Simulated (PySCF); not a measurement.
The PySCF input:
```python
from pyscf import gto, scf, mp

mol = gto.Mole()
mol.atom = '''
    C    -0.531391    0.098751    0.203776
    O     0.675825   -0.130935   -0.133377
    H    -1.284814   -0.641711   -0.114743
    H    -0.933441    1.096687   -0.040897
'''
mol.basis = '6-311g**'
mol.charge = 0
mol.spin = 2
mol.verbose = 4
mol.build()

mf = scf.UHF(mol)
mf.kernel()

pt = mp.MP2(mf)
pt.kernel()
print('E(MP2) = %.10f' % pt.e_tot)
```

Task: What does this run give for the SCF-reference Mulliken (on the basis functions themselves) charges in atom order, SCF-reference dipole moment, SCF-reference <S^2>, nuclear repulsion energy?

Result: 
| Quantity | Value |
|---|---|
| SCF-reference Mulliken (on the basis functions themselves) charges in atom order | C1 -0.10, O2 -0.14, H3 0.12, H4 0.12 |
| SCF-reference dipole moment | 1.46 D |
| SCF-reference <S^2> | 2.014 |
| nuclear repulsion energy | 30.1653 Eh |

These values belong to the state on which the SCF converged, which isn't shown to be the lowest.
